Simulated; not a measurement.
The hassium ion Hs11+, 97 electrons, occupied as [Rn] 5f11.

Calculated with a radial shooting solver on a logarithmic mesh with Libxc functionals: Dirac Kohn-Sham, PBE, spin-unpolarised, spherical densities, finite nucleus; open shells fill j = l - 1/2 first; Fermi nuclear charge, rms radius 5.97 fm (estimated from 0.836 A^(1/3) + 0.57 fm).

Energy parts (eV):
| part | energy |
|---|---|
| total | -1165393.16 |
| kinetic | 1600467.70 |
| electron-nucleus | -3150753.92 |
| Hartree | 402450.52 |
| exchange-correlation | -17557.46 |

Orbitals (lengths in bohr, moments of r in powers of bohr; r(max) is where P^2 peaks):
| orbital | occ. | eigenvalue (eV) | r(max) |
|---|---|---|---|
| 1s1/2 | 2 | -173662.9 | 0.005810 |
| 2s1/2 | 2 | -34813.65 | 0.03715 |
| 2p1/2 | 2 | -33864.49 | 0.02481 |
| 2p3/2 | 4 | -25033.04 | 0.03611 |
| 3s1/2 | 2 | -9365.583 | 0.1064 |
| 3p1/2 | 2 | -8906.809 | 0.09710 |
| 3p3/2 | 4 | -6789.584 | 0.1191 |
| 3d3/2 | 4 | -6069.847 | 0.09031 |
| 3d5/2 | 6 | -5691.582 | 0.09580 |
| 4s1/2 | 2 | -2749.603 | 0.2355 |
| 4p1/2 | 2 | -2528.187 | 0.2299 |
| 4p3/2 | 4 | -1933.618 | 0.2705 |
| 4d3/2 | 4 | -1587.660 | 0.2566 |
| 4d5/2 | 6 | -1487.915 | 0.2672 |
| 4f5/2 | 6 | -1033.103 | 0.2197 |
| 4f7/2 | 8 | -1004.196 | 0.2243 |
| 5s1/2 | 2 | -821.1480 | 0.4716 |
| 5p1/2 | 2 | -724.3001 | 0.4772 |
| 5p3/2 | 4 | -557.9041 | 0.5542 |
| 5d3/2 | 4 | -415.8339 | 0.5757 |
| 5d5/2 | 6 | -391.3700 | 0.5978 |
| 5f5/2 | 6 | -224.7909 | 0.6512 |
| 5f7/2 | 5 | -219.7151 | 0.6633 |
| 6s1/2 | 2 | -275.1720 | 0.9333 |
| 6p1/2 | 2 | -239.7883 | 0.9789 |
| 6p3/2 | 4 | -200.6119 | 1.140 |

The highest occupied level is 6p3/2 at -200.61 eV. The density falls to 0.001 e/bohr^3 at r = 2.42 bohr. For comparison, the ionisation energy in NIST's Atomic Spectra Database is 227 eV (theoretical). In exact Kohn-Sham theory the highest level is minus the ionisation energy, but local and semilocal functionals leave it too shallow, through self-interaction and a potential that decays too fast; potentials with the right tail come closer. The electron density at the nucleus is 2.46e+07 e/bohr^3. Summed over all electrons, <r^2> = 28.10 bohr^2, which gives a Langevin (diamagnetic) susceptibility term of -22.3 x 10^-6 cm^3/mol.

Beside tabulated values, note that spin-unpolarised runs miss the spin-polarisation part of the exchange energy of open shells.

Run time: the calculation behind this needed 0.24 s on one thread (processor not recorded).
